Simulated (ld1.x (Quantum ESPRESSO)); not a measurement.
No: excitation energies, all-electron against TM

| Property | Result |
| --- | --- |
| Element | nobelium |
| Generator | ld1.x (Quantum ESPRESSO) 7.5 |
| Type | norm-conserving Troullier–Martins (Kleinman–Bylander form) |
| Functional | PBE |
| Relativity | scalar-relativistic |
| Frozen core | [Xe] 4f14 5d10 6s2 |
| Valence charge | 22 |
| Reference configuration | 5f13 6p6 6d1 7s2 7p0 |
| Partial waves | 7s (bound): rc 3.25 bohr; 6p (bound): rc 2.50 bohr; 6d (bound): rc 3.15 bohr; 5f (bound): rc 1.40 bohr |
| Local potential | all-electron potential smoothed inside 3.25 bohr (lloc = -1) |
| Core correction | none |

Energies are relative to the spin-unpolarised reference configuration 5f13 6p6 6d1 7s2 7p0; without spin polarisation the order of configurations can differ from experiment.

Problem. Give the all-electron excitation energy and the error of the potential for: 5f14 6p6 6d0 7s2 7p0; 5f14 6p6 6d0 7s1 7p0; 5f14 6p6 6d0 7s0 7p0; 5f14 6p6 6d1 7s0 7p0; 5f13 6p6 6d0 7s0 7p0; 5f14 6p6 6d0.5 7s1.5 7p0; 5f12 6p6 6d0 7s0 7p0.

Solution.

```json
{"valence configuration": "5f14 6p6 6d0 7s2 7p0", "charge": "0", "ΔE all-electron (eV)": "-7.697", "error AE − PS (meV)": "-321"}
{"valence configuration": "5f14 6p6 6d0 7s1 7p0", "charge": "+1", "ΔE all-electron (eV)": "-0.813", "error AE − PS (meV)": "-404"}
{"valence configuration": "5f14 6p6 6d0 7s0 7p0", "charge": "+2", "ΔE all-electron (eV)": "12.128", "error AE − PS (meV)": "-522"}
{"valence configuration": "5f14 6p6 6d1 7s0 7p0", "charge": "+1", "ΔE all-electron (eV)": "3.030", "error AE − PS (meV)": "-495"}
{"valence configuration": "5f13 6p6 6d0 7s0 7p0", "charge": "+3", "ΔE all-electron (eV)": "40.839", "error AE − PS (meV)": "-20"}
{"valence configuration": "5f14 6p6 6d0.5 7s1.5 7p0", "charge": "0", "ΔE all-electron (eV)": "-5.765", "error AE − PS (meV)": "-360"}
{"valence configuration": "5f12 6p6 6d0 7s0 7p0", "charge": "+4", "ΔE all-electron (eV)": "86.100", "error AE − PS (meV)": "-86"}
```

Levels in the configuration 5f14 6p6 6d0.5 7s1.5 7p0:

```tsv
level	all-electron (eV)	pseudo (eV)
5f	-6.049	-5.501
6p	-25.877	-25.595
6d	-0.487	-0.479
7s	-4.357	-4.424
```

ld1.x printed “convergence not achieved” for 3 of the counted tests; their residual had stalled under 1e-8, short of the target of 1e-14.

The run behind this took 3 s of wall time on one thread (processor not recorded).
